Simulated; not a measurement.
The numbers below are computed, except where a source is named.
Species: Pa72+. Configuration: [Ar] 4d1 (not the ground configuration). Level of theory: Dirac Kohn-Sham, PBE, spin-unpolarised, spherical densities, finite nucleus; open shells are shared between the two j in proportion to 2j + 1; Fermi nuclear charge, rms radius 5.6995 fm (a radial shooting solver on a logarithmic mesh with Libxc functionals).

Radial electron density D(r) = 4 pi r^2 rho(r):

r (bohr),D(r) (e/bohr)
0.0006217,11.22
0.0006953,13.13
0.000784,15.49
0.0008769,18.05
0.0009887,21.19
0.001115,24.82
0.001247,28.68
0.001406,33.37
0.001572,38.30
0.001773,44.22
0.001983,50.34
0.002236,57.54
0.002521,65.39
0.00282,73.23
0.003179,82.09
0.003556,90.65
0.004009,99.92
0.004521,109.0
0.005056,117.1
0.005701,124.8
0.006377,130.9
0.00719,135.9
0.008106,138.8
0.009067,139.7
0.01022,138.5
0.01143,135.7
0.01289,131.5
0.01442,127.2
0.01626,123.3
0.01833,121.4
0.0205,122.4
0.02312,127.0
0.02586,134.2
0.02916,144.1
0.03287,153.8
0.03677,160.1
0.04146,161.0
0.04637,154.5
0.05228,139.6
0.05848,120.2
0.06593,97.73
0.07434,78.81
0.08315,68.10
0.09375,65.21
0.1049,68.30
0.1182,72.73
0.1333,72.85
0.1491,66.42
0.1681,53.47
0.188,39.10
0.212,25.30
0.239,15.44
0.2674,9.726
0.3015,6.031
0.3372,3.753
0.3802,2.022
0.4252,0.9633
0.4794,0.3477
0.5406,0.09581
0.6046,0.02187
0.6817,0.003238
0.7625,0.0003876

D(r) has 3 maxima, at r = 0.00899, 0.0395, 0.126 bohr, and minima at 0.0186, 0.0923 bohr, inside which lie 2.09, 10.62 electrons.

Timing: the run behind this needed 0.08 s of wall time on one thread (processor not recorded).
